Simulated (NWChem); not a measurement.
CH3FN2OSi; SMILES N[Si@]1(F)N=CO1

```xyz
9

N     -1.2086     1.4534    -0.2029
Si     0.0262     0.3191    -0.1133
F      1.4071     1.1348    -0.0163
N     -0.0496    -1.1489    -1.0835
C     -0.0436    -1.7317     0.0622
O      0.0171    -0.9080     1.1416
H     -1.0934     2.4166     0.0858
H     -2.1584     1.2145    -0.4570
H     -0.0859    -2.8132     0.2653
```
Atoms are numbered in this order, from 1.

Program: NWChem. All runs use the structure optimised with PBE0/def2-SVP. Atomic charges in e: unrestrained fits to the electrostatic potential beside Mulliken populations; buried atoms are poorly determined by the fit.

Question: Predict the results for B3LYP/def2-SVP. Quantities: ESP N1; Mulliken N1; ESP Si2; Mulliken Si2; ESP F3; Mulliken F3; ESP N4; Mulliken N4; ESP C5; Mulliken C5; relative RMS misfit of the potential (%).

Answer: 
| Quantity | Result |
|---|---|
| ESP N1 | -1.08 |
| Mulliken N1 | -0.34 |
| ESP Si2 | 1.47 |
| Mulliken Si2 | 0.84 |
| ESP F3 | -0.38 |
| Mulliken F3 | -0.31 |
| ESP N4 | -0.81 |
| Mulliken N4 | -0.35 |
| ESP C5 | 0.58 |
| Mulliken C5 | 0.26 |
| relative RMS misfit of the potential (%) | 17 |
